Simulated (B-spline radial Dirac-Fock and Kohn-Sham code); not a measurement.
**What relativity does to the binding energies of Cf¹⁴⁺**

System: the Cf¹⁴⁺ ion, configuration [Xe] 4f14 5d10 5f3 6s2 6p1.

Both columns are ΔSCF binding energies of the configuration average from a radial B-spline solver: non-relativistic Hartree-Fock with a point nucleus, and Dirac-Fock with a finite nucleus and the Coulomb interaction alone, averaged over the two j levels with weights 2j+1.

| shell | Hartree-Fock (eV) | Dirac-Fock (eV) | shift (eV) | shift (%) |
| --- | --- | --- | --- | --- |
| 1s | 115461.8 | 136136.1 | +20674.30 | +17.91 |
| 2s | 20656.2 | 26432.1 | +5775.85 | +27.96 |
| 2p | 20009.1 | 22012.2 | +2003.07 | +10.01 |
| 3s | 5576.5 | 7078.1 | +1501.67 | +26.93 |
| 3p | 5256.5 | 5835.3 | +578.72 | +11.01 |
| 3d | 4665.3 | 4633.2 | -32.09 | -0.69 |
| 4s | 1685.7 | 2105.9 | +420.16 | +24.92 |
| 4p | 1533.4 | 1689.1 | +155.77 | +10.16 |
| 4d | 1250.9 | 1238.1 | -12.82 | -1.03 |
| 4f | 855.8 | 805.4 | -50.34 | -5.88 |
| 5s | 581.1 | 692.3 | +111.20 | +19.14 |
| 5p | 515.5 | 552.6 | +37.10 | +7.20 |
| 5d | 397.8 | 391.4 | -6.38 | -1.60 |
| 5f | 261.6 | 250.0 | -11.67 | -4.46 |
| 6s | 250.6 | 283.6 | +33.02 | +13.17 |
| 6p | 229.5 | 240.3 | +10.78 | +4.70 |

Relativity binds 1s, 2s, 2p, 3s, 3p, 4s, 4p, 5s, 5p, 6s, 6p more strongly, among those listed most of all 2s in relative terms, and 3d, 4d, 4f, 5d, 5f more weakly, because the contracted s and p shells screen the nucleus better.

Values without a named source are computed, but for edge energies of neutral atoms, which are taken from tables.
